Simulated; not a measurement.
Values are calculated unless marked as measured or tabulated.
Ts I, 117 electrons, occupied as [Rn] 5f14 6d(3/2: 4, 5/2: 6) 7s2 7p5 (a chosen configuration; the ground configuration is not known). Code: a radial shooting solver on a logarithmic mesh with Libxc functionals. Model: Dirac Kohn-Sham, PBE, spin-unpolarised, spherical densities, finite nucleus; open shells fill j = l - 1/2 first; Fermi nuclear charge, rms radius 6.13 fm (estimated from 0.836 A^(1/3) + 0.57 fm).

X-ray form factor f0, the Fourier transform of the density (f0(0) = 117):

sin(theta)/lambda (1/angstrom),f0 (electrons)
0.05,115.287
0.1,110.982
0.15,105.556
0.2,99.933
0.25,94.494
0.3,89.373
0.4,80.209
0.5,72.414
0.6,65.775
0.8,55.163
1,47.209
1.25,39.940
1.5,34.636
2,26.856

Time and hardware: the calculation behind this took 0.17 s of wall time on one thread (processor not recorded).
